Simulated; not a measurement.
Results of a calculation; reference values are marked as such.
Species: the lawrencium ion Lr19+. Configuration: [Hg] 5f4 (the NIST ground configuration).

Code: a radial shooting solver on a logarithmic mesh with Libxc functionals. Model: non-relativistic Kohn-Sham, LB94 model potential, spin-polarised, spherical densities, point nucleus; open shells are filled with parallel spins first (spin-orbit coupling, left out, can overturn this in heavy ions); relativity is left out, which matters for an element this heavy.

Energy parts (eV):
| part | energy |
|---|---|
| kinetic | 911196.89 |
| electron-nucleus | -2124859.27 |
| Hartree | 317458.76 |
(The LB94 potential has no energy functional, so no total or exchange-correlation energy is given.)

Orbitals (lengths in bohr, moments of r in powers of bohr; r(max) is where P^2 peaks):
1s down: occ. 1; eigenvalue (eV) -127711.5; r(max) 0.009744
1s up: occ. 1; eigenvalue (eV) -127711.5; r(max) 0.009744
2s down: occ. 1; eigenvalue (eV) -23041.13; r(max) 0.05253
2s up: occ. 1; eigenvalue (eV) -23041.06; r(max) 0.05253
2p down: occ. 3; eigenvalue (eV) -22399.57; r(max) 0.04059
2p up: occ. 3; eigenvalue (eV) -22399.52; r(max) 0.04059
3s up: occ. 1; eigenvalue (eV) -6356.517; r(max) 0.1409
3s down: occ. 1; eigenvalue (eV) -6355.794; r(max) 0.1409
3p up: occ. 3; eigenvalue (eV) -6032.533; r(max) 0.1317
3p down: occ. 3; eigenvalue (eV) -6031.926; r(max) 0.1317
3d up: occ. 5; eigenvalue (eV) -5424.556; r(max) 0.1021
3d down: occ. 5; eigenvalue (eV) -5424.228; r(max) 0.1021
4s up: occ. 1; eigenvalue (eV) -2017.111; r(max) 0.3030
4s down: occ. 1; eigenvalue (eV) -2016.981; r(max) 0.3030
4p up: occ. 3; eigenvalue (eV) -1860.718; r(max) 0.2987
4p down: occ. 3; eigenvalue (eV) -1860.532; r(max) 0.2987
4d up: occ. 5; eigenvalue (eV) -1567.150; r(max) 0.2847
4d down: occ. 5; eigenvalue (eV) -1566.803; r(max) 0.2848
4f up: occ. 7; eigenvalue (eV) -1156.690; r(max) 0.2352
4f down: occ. 7; eigenvalue (eV) -1156.011; r(max) 0.2353
5s up: occ. 1; eigenvalue (eV) -762.6608; r(max) 0.5979
5s down: occ. 1; eigenvalue (eV) -760.9649; r(max) 0.5973
5p up: occ. 3; eigenvalue (eV) -696.0936; r(max) 0.6090
5p down: occ. 3; eigenvalue (eV) -694.2950; r(max) 0.6083
5d up: occ. 5; eigenvalue (eV) -575.6797; r(max) 0.6327
5d down: occ. 5; eigenvalue (eV) -573.6918; r(max) 0.6318
5f up: occ. 4; eigenvalue (eV) -422.5489; r(max) 0.6793
5f down: occ. 0; eigenvalue (eV) -420.3194; r(max) 0.6776
6s up: occ. 1; eigenvalue (eV) -386.5028; r(max) 1.111
6s down: occ. 1; eigenvalue (eV) -383.9174; r(max) 1.111
6p up: occ. 0; eigenvalue (eV) -358.2214; r(max) 1.153
6p down: occ. 0; eigenvalue (eV) -355.7260; r(max) 1.153
7s up: occ. 0; eigenvalue (eV) -237.6887; r(max) 1.841
7s down: occ. 0; eigenvalue (eV) -236.7032; r(max) 1.847

The highest occupied level is 6s down at -383.92 eV. The configuration is held as typed, so some empty levels lie below it. Summed over all electrons, <r^2> = 17.37 bohr^2, which gives a Langevin (diamagnetic) susceptibility term of -13.8 x 10^-6 cm^3/mol. The electron density at the nucleus is 7.923e+05 e/bohr^3. The spin density at the nucleus is -2.239 e/bohr^3 (1s 0.013, 2s 0.026, 3s -2.115, 4s 3.285, 5s -4.304, 6s 0.856). For comparison, the ionisation energy in NIST's Atomic Spectra Database is 431 eV (theoretical). In exact Kohn-Sham theory the highest level is minus the ionisation energy, but local and semilocal functionals leave it too shallow, through self-interaction and a potential that decays too fast; potentials with the right tail come closer. Spin moment in Bohr magnetons: 4.

The run behind this took 0.25 s (wall time) on one thread (processor not recorded).
